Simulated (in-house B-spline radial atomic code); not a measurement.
How numerical settings move a run on Th+, [Rn] 6d1 7s2. Computed with a B-spline radial code for spherical atoms: Dirac-Hartree-Fock, average of configuration, Fermi nucleus of rms radius 5.7848 fm.

Command:
```bash
python run_scf.py task.json out
```
Settings of the sound reference run:
```
Z                90
electrons        89
configuration    [Rn] 6d1 7s2
hamiltonian      dirac
method           hf
spin_polarised   False
nucleus          fermi
rms_radius       5.7848
mass_number      232
atomic_mass      232.0381
speed_of_light   137.036
knot_spacing     0.22
spline_order     8
gauss_points     12
box_radius       35.29
max_iterations   70
damping          0.5
damped_steps     3
diis_vectors     10
tolerance        1e-08
start            Thomas-Fermi
```

Time taken, with all properties: 3.7 s on 1 thread of Intel(R) Xeon(R) Platinum 8259CL CPU @ 2.50GHz (shared host).

It converges in 11 iterations to -26510.299046 hartree, with 7s1/2 at -11.5308 eV. The other runs change the listed settings, some to values that make no sense; their results aren't properties of the atom or ion. Radii are in bohr (the nuclear one in fm), a minus after a letter asks for a j subshell, and «unchanged» means within 1e-8 hartree. The run stops when the residual is below 10 × tolerance × max(1, Z/10), or a noise floor if that is larger, and the energy moves by less than 1e-8 × √|E| hartree; so very loose and very tight tolerances often act alike.

```tsv
changed settings	outcome
knot_spacing = 0.1, box_radius = 3.53, max_iterations = 60, damping = 0.95	converged in 10 iterations, energy +2.38e+00 hartree from the reference, 7s1/2 level +2.8e+01 eV (the program warns: 7s1/2 has a positive eigenvalue: unbound, held by the box; 6d3/2 has a positive eigenvalue: unbound, held by the box)
first_knot = 0.00111	converged in 11 iterations, energy +2.16e+00 hartree from the reference, 7s1/2 level +1.5e-03 eV
electrons = 90, configuration = [Rn] 6d1 7s2 8s-1, max_iterations = 60	stopped with error: j subshells need the Dirac Hamiltonian and l > 0
tolerance = 1e-06	converged in 9 iterations, energy +1.10e-08 hartree from the reference, 7s1/2 level +5.3e-05 eV
spline_order = 6, max_iterations = 60, diis_vectors = 1, start = bare nucleus	converged in 41 iterations, energy +4.37e-05 hartree from the reference, 7s1/2 level -7.1e-07 eV
first_knot = 1.11e-06	converged in 10 iterations, energy +1.47e-06 hartree from the reference, 7s1/2 level +3.5e-05 eV
spline_order = 3, gauss_points = 6, first_knot = 0.000111, max_iterations = 60, start = bare nucleus	converged in 13 iterations, energy +1.08e+00 hartree from the reference, 7s1/2 level +1.5e-02 eV
gauss_points = 4, first_knot = 1.11e-05, max_iterations = 100, damping = 0, diis_vectors = 0	converged in 27 iterations, energy +3.02e-05 hartree from the reference, 7s1/2 level -3.5e-06 eV
tolerance = 1e-13	converged in 12 iterations, energy unchanged, 7s1/2 level +8.9e-07 eV
damped_steps = 30	converged in 26 iterations, energy unchanged, 7s1/2 level +4.6e-06 eV
first_knot = 0.00333	converged in 11 iterations, energy +6.52e+00 hartree from the reference, 7s1/2 level +4.0e-03 eV
electrons = 97, configuration = [Rn] 6d1 7s2 9s2 9p6, max_iterations = 60	not converged after 60 iterations, last residual 3.2e-03
first_knot = 0.0333	converged in 11 iterations, energy +2.14e+02 hartree from the reference, 7s1/2 level +1.4e-02 eV
method = r2scan	stopped with error: meta-GGAs are not served with the Dirac Hamiltonian
```

Problem. What happens with damped_steps = 8?

Solution. Converged in 14 iterations, energy unchanged, 7s1/2 level +3.0e-06 eV.

Problem. What happens with damped_steps = 1?

Solution. Converged in 9 iterations, energy unchanged.

Problem. What happens with max_iterations = 100, damping = 0.95, damped_steps = 30, tolerance = 0.01?

Solution. Converged in 36 iterations, energy unchanged, 7s1/2 level +5.1e-05 eV.

Problem. What happens with first_knot = 1.11e-05?

Solution. Converged in 11 iterations, energy +1.14e-06 hartree from the reference.
